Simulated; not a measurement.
Gas-phase electronic energies from the program, PBE0-D4/def2-TZVP geometries. CCSD(T)/CBS is the MP2 limit (def2-TZVPP, def2-QZVPP) plus CCSD(T) − MP2 in def2-TZVPP, frozen cores. Functionals use def2-TZVPP. One conformer a species, not always the lowest.

`N[Si](N)(Cl)Cl` + `C[CH2][Al]([F])[SiH3]` → `CC[Si](N)(N)Cl` + `[F][Al]([SiH3])[Cl]`  (redistribution)

```tsv
level	ΔE (kcal/mol)
PBE-D4	-15.6
ωB97X-V	-17.1
MP2/def2-TZVPP	-17.7
CCSD/def2-TZVPP	-17.9
```

**Question.** What does CCSD(T)/CBS give? (Best estimate.)

**Answer.** The program gave: -17.6 kcal/mol. The listed levels differ from it by 2.0, 0.5, -0.1, -0.3 kcal/mol.

Largest T1 diagnostic among the species: 0.012.

In def2-TZVPP, CCSD(T) changes the Hartree–Fock value by +1.0 kcal/mol (the triples alone add +0.2 kcal/mol) and MP2 changes it by +1.1 kcal/mol. From PBE to PBE0 (25 % exact exchange), in def2-TZVPP and without D4, ΔE moves by −0.8 kcal/mol.

CCSD(T)/CBS has its own doubt, a few kJ/mol and more with outer-core shells, so smaller differences from it don't rank the levels.

Wall times of runs on species here: PBE0-D4/def2-TZVP vibrational analysis (2 runs), 62 s to 4.5 min each. They ran on 2 to 4 threads of Intel Xeon at 2.5 GHz (where recorded). Some shared hosts; development build.
